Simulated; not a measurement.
Several starts with the same atoms were relaxed. Al2H4O3, drawn as [OH][Al]([OH])[O][AlH2]. Multiplicity 1 throughout.

Start A:

```xyz
9

O     -1.5865     1.6721     0.5392
Al    -0.9410     0.1165    -0.2093
O     -1.6331    -1.5276     0.2008
O      0.6297     0.1300    -1.1769
Al     2.0679    -0.2534    -0.0885
H     -2.1392     2.0912    -0.1811
H     -2.2177    -1.4151     0.9791
H      2.6826    -1.7267    -0.2638
H      3.1373     0.9130     0.2006
```
Charge 0, spin multiplicity 1.

Level of theory: B3LYP (VWN5)/def2-TZVP, restricted.

|  | start | first stationary point | final structure | point group; torsions O1-Al2-O4-Al5, H6-O1-Al2-O3, O1-Al2-O3-H7 (°) | ΔE (kcal/mol) |
|---|---|---|---|---|---|
| A | force-field geometry of the drawing | minimum | same bonds | Cs; -179, 180, 0 | 0.0 |
| B | torsions set: O1-Al2-O4-Al5 = 60 deg, H6-O1-Al2-O3 = -120 deg, O1-Al2-O3-H7 = 0 deg | minimum | same bonds | Cs; 180, -180, 0 | 0.0 |
| C | torsions set: O1-Al2-O4-Al5 = 0 deg, H6-O1-Al2-O3 = 0 deg, O1-Al2-O3-H7 = 120 deg | minimum | same bonds | Cs; 0, 0, -180 | 0.0 |
| D | torsions set: O1-Al2-O4-Al5 = 180 deg, H6-O1-Al2-O3 = 0 deg, O1-Al2-O3-H7 = 180 deg | minimum | same bonds | Cs; 0, 0, -180 | 0.0 |
| E | torsions set: O1-Al2-O4-Al5 = -60 deg, H6-O1-Al2-O3 = 120 deg, O1-Al2-O3-H7 = 0 deg | minimum | same bonds | Cs; -180, -180, 0 | 0.0 |
| F | flat 2D drawing with 0.05 A of noise | first-order saddle (C2; mode on H; against the end: another conformation or arrangement) | same bonds | C2v; undefined (Al2-O4-Al5 linear), -180, -180 | 1.1 |
| G | torsions set: O1-Al2-O4-Al5 = 0 deg, H6-O1-Al2-O3 = -120 deg, O1-Al2-O3-H7 = -60 deg | minimum | same bonds | Cs; -180, -180, 0 | 0.0 |

A symmetric start tends to keep its symmetry and may stop on a saddle point; such points were followed down their imaginary modes. ΔE is the electronic energy of the final structure above the lowest one found. Bonds are judged by distance (1.2 times the sum of covalent radii, 1.32 for bridging hydrogen, 1.5 where pieces are held stiffly; atoms across a flat four-ring of two O, N, S or halogen bridges, and doubly bridged s-block atoms, are not joined). A few starts can't show that the lowest structure is among them.
